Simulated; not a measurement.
Neutral oganesson, 118 electrons, occupied as [Rn] 5f14 6d9 7s2 7p6 6f1 (a chosen configuration; the ground configuration is not known). All-electron calculation, scalar-relativistic Kohn-Sham, SCAN, spin-polarised, spherical densities, finite nucleus; open shells are filled with parallel spins first (spin-orbit coupling, left out, can overturn this in heavy ions); meta-GGA in the generalised Kohn-Sham scheme; Fermi nuclear charge, rms radius 6.14 fm (estimated from 0.836 A^(1/3) + 0.57 fm). Program: a radial shooting solver on a logarithmic mesh with Libxc functionals.

Normalised radial functions P(r) = r R(r), r in bohr:

r	6d down	7s up	7p up
0.003332	0.0010	0.0968	0.0181
0.004005	0.0016	0.0891	0.0233
0.004853	0.0027	0.0762	0.0300
0.005833	0.0042	0.0585	0.0378
0.007011	0.0066	0.0353	0.0471
0.008496	0.0105	0.0052	0.0584
0.01021	0.0163	-0.0284	0.0701
0.01227	0.0249	-0.0641	0.0821
0.01487	0.0383	-0.0998	0.0932
0.01788	0.0567	-0.1265	0.1002
0.02149	0.0820	-0.1388	0.1007
0.02604	0.1171	-0.1283	0.0904
0.0313	0.1587	-0.0902	0.0670
0.03762	0.2057	-0.0247	0.0288
0.04558	0.2532	0.0630	-0.0242
0.05479	0.2849	0.1435	-0.0788
0.06586	0.2859	0.1897	-0.1220
0.0798	0.2343	0.1690	-0.1344
0.09592	0.1224	0.0706	-0.0986
0.1153	-0.0438	-0.0804	-0.0154
0.1397	-0.2347	-0.2216	0.0949
0.1679	-0.3655	-0.2539	0.1724
0.2035	-0.3667	-0.1275	0.1671
0.2446	-0.1972	0.1044	0.0592
0.294	0.1032	0.3106	-0.1079
0.3562	0.4190	0.3294	-0.2393
0.4282	0.5597	0.1028	-0.2270
0.5147	0.4336	-0.2413	-0.0599
0.6236	0.0375	-0.4894	0.1933
0.7496	-0.4499	-0.4397	0.3663
0.901	-0.8519	-0.0971	0.3540
1.092	-1.0433	0.3941	0.1293
1.312	-0.9895	0.7705	-0.2027
1.577	-0.7788	0.9175	-0.5186
1.911	-0.5055	0.8246	-0.7196
2.297	-0.2834	0.6043	-0.7496
2.762	-0.1369	0.3693	-0.6427
3.346	-0.0532	0.1797	-0.4583
4.022	-0.0165	0.0703	-0.2800
4.835	-0.0041	0.0217	-0.1419
5.858	-0.0007	0.0045	-0.0563
7.041	-0.0001	0.0007	-0.0185
8.532	0.0000	0.0001	-0.0045
10.26	0.0000	0.0000	-0.0009
12.33	0.0000	0.0000	-0.0001
14.94	0.0000	0.0000	0.0000
17.95	0.0000	0.0000	0.0000
21.58	0.0000	0.0000	0.0000
26.15	0.0000	0.0000	0.0000
31.43	0.0000	0.0000	0.0000
37.78	0.0000	0.0000	0.0000
45.78	0.0000	0.0000	0.0000
55.02	0.0000	0.0000	0.0000

6d down: eigenvalue -46.762 eV, 3 radial nodes at r = 0.110, 0.277, 0.633 bohr, <r> = 1.28 bohr, 90 % of the charge inside 1.85 bohr. 7s up: eigenvalue -37.015 eV, 6 radial nodes at r = 0.00875, 0.0398, 0.105, 0.226, 0.453, 0.937 bohr, <r> = 1.77 bohr, 90 % of the charge inside 2.51 bohr. 7p up: eigenvalue -14.594 eV, 5 radial nodes at r = 0.0419, 0.119, 0.262, 0.540, 1.18 bohr, <r> = 2.46 bohr, 90 % of the charge inside 3.55 bohr.

Run time: the run behind this needed 0.49 s of wall time on one thread (processor not recorded).
